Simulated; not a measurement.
Reaction (redistribution): `F[Si](F)(Cl)Cl` + `C[S][Ag]` → `CS[Si](F)(Cl)Cl` + `[F][Ag]`

Gas-phase electronic energies from the program, PBE0-D4/def2-TZVP geometries. CCSD(T)/CBS is the MP2 limit (def2-TZVPP, def2-QZVPP) plus CCSD(T) − MP2 in def2-TZVPP, frozen cores. This one scheme is used for every species. Functionals use def2-TZVPP. def2 core potentials past Kr. For Ag outer-core shells are correlated without core-valence functions, which leaves a few kJ/mol of doubt a bond. Each species was taken in one conformer, which may not be the lowest.

```json
{"level": "LDA (SPW92)", "ΔE (kJ/mol)": "177.0"}
{"level": "PBE0-D4", "ΔE (kJ/mol)": "156.6"}
{"level": "r2SCAN0-D4", "ΔE (kJ/mol)": "166.8"}
{"level": "BHLYP-D4", "ΔE (kJ/mol)": "160.1"}
{"level": "B2PLYP", "ΔE (kJ/mol)": "167.6"}
{"level": "PBE-QIDH", "ΔE (kJ/mol)": "164.6"}
{"level": "CCSD/def2-SVP", "ΔE (kJ/mol)": "156.1"}
{"level": "SCS-MP2/def2-QZVPP", "ΔE (kJ/mol)": "163.4"}
```

Question: What does CCSD(T)/CBS give? (An estimate is asked.)

Answer: the program gave: +161.7 kJ/mol. The listed levels differ from it by 15.3, -5.1, 5.1, -1.6, 5.9, 2.9, -5.6, 1.7 kJ/mol.

Question: What do rigid-rotor, harmonic-oscillator terms from PBE0-D4/def2-TZVP frequencies (298.15 K, 1 bar) make of the CCSD(T)/CBS value? (Estimate.)

Answer: The calculation gave: ΔZPE = -1.9 kJ/mol, ΔH = +161.5 kJ/mol, ΔS = -5 J/(mol·K), ΔG = +163.1 kJ/mol.

Largest T1 diagnostic among the species: 0.023, so the coupled-cluster value is less sure than usual.

From PBE to PBE0 (25 % exact exchange), in def2-TZVPP and without D4, ΔE moves by +3.2 kJ/mol. At CCSD(T), def2-SVP lies −4.4 kJ/mol from the extrapolated value and def2-TZVPP +6.5 kJ/mol. The D4 term adds −8.7 kJ/mol with B3LYP and −5.0 kJ/mol with PBE0; it sums over pairs of atoms, weighted by their polarisabilities, and B3LYP, whose exchange is more repulsive, gets the larger term.

B3LYP here is the variant with VWN-RPA as its local correlation; programs differ in this.

CCSD(T)/CBS has its own doubt, a few kJ/mol and more with outer-core shells, so smaller differences from it don't rank the levels.

Wall-clock times of runs on species here (2 to 9 atoms): CCSD(T)/def2-TZVPP single point (4 runs), 2.6 s to 4.1 min each on 2 to 4 threads, plus one NVIDIA H100 GPU for 2 of the runs; CCSD(T)/def2-SVP single point (4 runs), 0.6 to 6 s each on 2 to 4 threads; CCSD(T)/def2-QZVPP single point (3 runs), 6 to 8.5 s each on 2 threads, plus one NVIDIA H100 GPU for 2 of the runs; PBE0-D4/def2-TZVP vibrational analysis (4 runs), 5.5 s to 2.9 min each on 2 to 4 threads, plus one NVIDIA H100 GPU for one of the runs. They ran on AMD EPYC 7R13 or Arm Neoverse V2 (where recorded). Some hosts and some GPUs were shared, so the times are rough. The program was a development build.
